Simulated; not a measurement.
The numbers below are computed, except where a source is named.
All-electron atom: Cl3+ in [Ne] 3s2 3p1 3d1 (not the ground configuration). Level of theory: scalar-relativistic Kohn-Sham, SCAN, spin-polarised, spherical densities, finite nucleus; open shells are filled with parallel spins first; meta-GGA in the generalised Kohn-Sham scheme; Fermi nuclear charge, rms radius 3.3654 fm (a radial shooting solver on a logarithmic mesh with Libxc functionals).

Radial electron density D(r) = 4 pi r^2 rho(r):

r (bohr),D(r) (e/bohr),spin D(r)
0.004819,0.8345,-0.0000419
0.006127,1.285,-0.0000629
0.007788,1.956,-0.0000917
0.009981,2.970,-0.000129
0.01269,4.362,-0.000162
0.01613,6.250,-0.000167
0.02067,8.768,-0.0000652
0.02628,11.68,0.000315
0.0334,14.80,0.00135
0.0428,17.69,0.00394
0.05441,19.42,0.00938
0.06973,19.42,0.0206
0.08864,17.59,0.0403
0.1127,14.91,0.0719
0.1444,13.14,0.117
0.1836,13.93,0.163
0.2334,16.78,0.190
0.2991,19.17,0.173
0.3802,17.98,0.115
0.4833,13.08,0.0833
0.6193,7.140,0.208
0.7873,3.785,0.562
1.001,3.152,1.04
1.283,3.210,1.35
1.63,2.459,1.20
2.073,1.269,0.746
2.656,0.4182,0.304
3.377,0.09615,0.0835
4.293,0.01450,0.0139
5.501,0.001106,0.00110

D(r) has 3 maxima, at r = 0.0618, 0.316, 1.19 bohr, and minima at 0.152, 0.969 bohr, inside which lie 2.17, 10.52 electrons.

Run time: the run behind this needed 1 s (wall time) on one thread (processor not recorded).
